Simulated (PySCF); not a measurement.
Isomers of C6H10S. The calculation used TDDFT PBE0/def2-SVPD, vertical, gas phase, core orbitals frozen in the response in PySCF 2.14.0, density-fitted response routines. Geometries: GFN2-xTB; one conformer of each isolated species. Triplets are in the Tamm–Dancoff approximation.

A. `CS/C=C\C1CC1`
B. `CC(=S)C=C(C)C`
C. `S[C@H]1[C@@H]2CC[C@H]1C2`
D. `C=CCC1CSC1`

Lowest singlet levels (six at most, fewer where fewer were computed) with oscillator strengths:

1. 268 nm (f 0.000); 223 nm (f 0.003); 210 nm (f 0.026); 206 nm (f 0.004); 199 nm (f 0.025); 184 nm (f 0.023); T1 4.14 eV
2. 245 nm (f 0.000); 230 nm (f 0.361); 226 nm (f 0.000); 216 nm (f 0.012); 204 nm (f 0.014); 194 nm (f 0.001); T1 3.67 eV
3. 582 nm (f 0.000); 280 nm (f 0.327); 232 nm (f 0.000); 226 nm (f 0.043); 212 nm (f 0.068); 209 nm (f 0.002); T1 1.73 eV
4. 224 nm (f 0.005); 202 nm (f 0.029); 180 nm (f 0.006); 178 nm (f 0.019); 177 nm (f 0.004); 164 nm (f 0.010); T1 5.10 eV

Question: Which spectrum belongs to which structure?

Answer: 1 = D, 2 = A, 3 = B, 4 = C.
- A: S1 at 5.06 eV, HOMO→LUMO+1 (86%); Löwdin shares by element: HOMO carbon 42% or more, sulfur 42% (atoms not listed hold the other 17%); LUMO carbon 57% or more, sulfur 12%, hydrogen 5% or more (atoms not listed hold the other 26%); HOMO -5.75 and LUMO 0.32 eV; point group Cs, 2 of its 6 listed states under f = 0.0005.
- B: S1 at 2.13 eV, HOMO→LUMO (99%); Löwdin shares by element: HOMO sulfur 72%, carbon 19% or more; LUMO carbon 52% or more, sulfur 30% (atoms not listed hold the other 18%); HOMO -5.90 and LUMO -2.19 eV.
- C: S1 at 5.53 eV, HOMO→LUMO (88%); Löwdin shares by element: HOMO sulfur 70%, carbon 14% or more, hydrogen 6% or more; LUMO sulfur 41%, hydrogen 20% or more, carbon 6% or more (atoms not listed hold the other 33%); HOMO -6.71 and LUMO 0.35 eV.
- D: S1 at 4.63 eV, HOMO→LUMO (67%), HOMO→LUMO+1 (30%); Löwdin shares by element: HOMO sulfur 70%, carbon 20% or more; LUMO carbon 38% or more, sulfur 35% (atoms not listed hold the other 27%); HOMO -6.26 and LUMO 0.01 eV.

Time and hardware: 4 timed runs behind this (TDDFT PBE0/def2-SVPD; inputs of 17 atoms) took 24 s to 1.8 min of wall time each, on one thread of Intel Xeon 6975P-C or Intel Xeon Platinum 8259CL (where recorded). Some hosts were shared, so the times are rough.
